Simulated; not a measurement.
Input (CCSD(T)/6-31G):

Input:
```yaml
crystal:
  periodic: [false, false, false]
  atoms:
    - {symbol: F, position_ang: [-0.00000000, 0.00000000, -0.00000000]}
    - {symbol: F, position_ang: [1.21776579, 1.56516803, 1.50830038]}
    - {symbol: H, position_ang: [0.74820424, 0.96165073, 0.92671083]}
    - {symbol: F, position_ang: [-2.45524065, 0.31031914, 0.28839191]}
    - {symbol: H, position_ang: [-1.50851788, 0.19066236, 0.17719011]}
    - {symbol: F, position_ang: [0.62453268, 0.47153360, -2.36543644]}
    - {symbol: H, position_ang: [0.38371746, 0.28971370, -1.45334151]}
    - {symbol: F, position_ang: [0.61294219, -2.34702077, 0.56874415]}
    - {symbol: H, position_ang: [0.37659618, -1.44202679, 0.34944058]}
basis:
  gaussian:
    orbitals: 6-31G
total_charge: -1
magnetization: {spin_polarized: false}
correlation: {method: ccsd_t, electrons: outside_noble_gas}
```

Output:

```
Functional definition: HF
integrals: 0.02 GiB planned
503 factors; integrals over basis functions are off by at most 2.5e-4 eV
mean field: 0.15 GiB planned
mean field evaluation 1: about -13590.7077 eV, gradient 2.9e1 eV
mean field evaluation 2: about -13590.7155 eV, gradient 2.9e1 eV
mean field evaluation 4: about -13592.5500 eV, gradient 2.3e0 eV
mean field evaluation 8: about -13592.5622 eV, gradient 7.3e-5 eV
mean field evaluation 16: about -13592.5350 eV, gradient 2.3e0 eV
mean field -13592.56216629 eV, -499.5174462416 hartree, gradient 2.5e-6 eV, S^2 0.000000; 0 other end points of the search recorded, 0 dependent functions left out
5 core orbitals not correlated
reference -13592.56216629 eV, -499.5174462416 hartree; 20, 20 occupied and 28, 28 virtual orbitals, 503 factors
second order -17.60437972 eV of doubles, -0.00000000 eV of singles
coupled cluster: 0.11 GiB planned
cycle   1  -17.34485557 eV  change    2.6e-1 eV  update   7.3e-2
cycle   2  -17.67922170 eV  change   -3.3e-1 eV  update   1.9e-2
cycle   3  -17.77470586 eV  change   -9.5e-2 eV  update   8.4e-3
cycle   4  -17.77530941 eV  change   -6.0e-4 eV  update   1.1e-3
cycle   5  -17.77492176 eV  change    3.9e-4 eV  update   3.3e-4
cycle   6  -17.77494973 eV  change   -2.8e-5 eV  update   7.3e-5
cycle   7  -17.77488378 eV  change    6.6e-5 eV  update   2.0e-5
cycle   8  -17.77486259 eV  change    2.1e-5 eV  update   5.7e-6
perturbative correction -0.12654091 eV, -0.0046502926 hartree
Total energy: -13610.46356979 eV, -500.1753106861 hartree
```

It need not be the lowest isomer of its formula.
